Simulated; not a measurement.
Problem. Charge is removed step by step from the 2s down level of the iron ion Fe3+, starting from [He] 2s(up 1, down 1) 2p6 3s2 3p6 3d5. Code: a radial shooting solver on a logarithmic mesh with Libxc functionals. Model: scalar-relativistic Kohn-Sham, PBE, spin-polarised, spherical densities, finite nucleus; open shells are filled with parallel spins first; Fermi nuclear charge, rms radius 3.7377 fm. At the starting occupation the eigenvalue is -855.55 eV. Estimate the energy to remove one whole electron from this level, the eigenvalue at the end, and how far E(n) bends from a straight line.

Solution. Delta-SCF 880.39 eV; final eigenvalue -905.95 eV; the deviation from the straight line is -6.305 eV at 0.5 electron removed, the largest on the grid computed. Slater's transition state (half an electron removed) gives 880.53 eV. Integrating minus the eigenvalue over the occupation (Janak's theorem) gives 880.60 eV. In this scalar-relativistic scheme the density is built from large components alone, so the theorem holds only approximately. The mean slope of the eigenvalue, de/dn, is 50.4 eV per electron.

Cost: 9 timed runs behind this took 0.19 to 0.21 s of wall time each (median 0.2 s), on one thread (processor not recorded).
